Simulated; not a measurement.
C6H19N3OTi, SMILES `C[N](C)[Ti]([OH])([N](C)C)[N](C)C`, relaxed with RKS PBE-D4/def2-SVP in the Gaussian-basis code of the program from a rough embedded geometry. The force threshold is 0.03 eV/Å; the program also tests the step.

Charge 0, multiplicity 1.

Start:

```xyz
30

C     0.868    1.988   -1.812
N     0.098    0.766   -1.817
C     0.819   -0.314   -2.526
Ti   -0.138    0.260    0.207
O     0.119    1.830    1.318
N    -1.950   -0.599    0.453
C    -2.522    0.009    1.687
C    -2.794   -0.251   -0.683
N     1.325   -1.188    0.625
C     2.533   -0.450    1.075
C     0.829   -1.997    1.720
H     1.021    2.295   -2.926
H     1.874    1.878   -1.412
H     0.315    2.791   -1.399
H     0.225   -1.265   -2.363
H     0.835   -0.100   -3.610
H     1.784   -0.452   -2.088
H     0.992    2.169    1.078
H    -3.503   -0.436    1.899
H    -2.571    1.088    1.510
H    -1.814   -0.205    2.505
H    -2.327   -0.770   -1.551
H    -2.773    0.874   -0.881
H    -3.806   -0.626   -0.567
H     2.866    0.233    0.296
H     3.355   -1.135    1.276
H     2.322    0.151    1.985
H    -0.091   -2.546    1.365
H     0.518   -1.320    2.594
H     1.593   -2.677    2.039
```

How much energy does the relaxation release, and in how many steps? (Estimate.)

The calculation gave: 230.31 kJ/mol, in 16 steps, 1 of them rejected.

Which bonds change most? (Estimate.)

The calculation gave: Ti4–N9 from 2.100 to 1.906 Å; N2–Ti4 from 2.099 to 1.913 Å; Ti4–N6 from 2.021 to 1.906 Å; Ti4–O5 from 1.941 to 1.832 Å.

Give the relaxed structure. (Best estimate.)

The calculation gave: 
```xyz
30

C     0.644    2.047   -2.133
N     0.658    0.764   -1.464
C     1.139   -0.323   -2.284
Ti    0.089    0.638    0.358
O     0.392    2.196    1.274
N    -1.753    0.152    0.387
C    -2.535    0.478    1.563
C    -2.515   -0.453   -0.679
N     0.999   -0.862    1.103
C     2.434   -0.698    1.205
C     0.510   -2.129    1.587
H    -0.045    2.056   -3.014
H     1.657    2.333   -2.515
H     0.316    2.847   -1.438
H     1.161   -1.267   -1.702
H     0.491   -0.492   -3.181
H     2.172   -0.135   -2.673
H     0.997    2.410    2.003
H    -2.957   -0.435    2.054
H    -3.400    1.144    1.320
H    -1.910    1.008    2.310
H    -1.867   -0.654   -1.556
H    -3.356    0.202   -1.020
H    -2.976   -1.423   -0.364
H     2.744    0.293    0.805
H     2.993   -1.472    0.622
H     2.799   -0.759    2.261
H    -0.592   -2.178    1.481
H     0.762   -2.297    2.665
H     0.949   -2.991    1.024
```
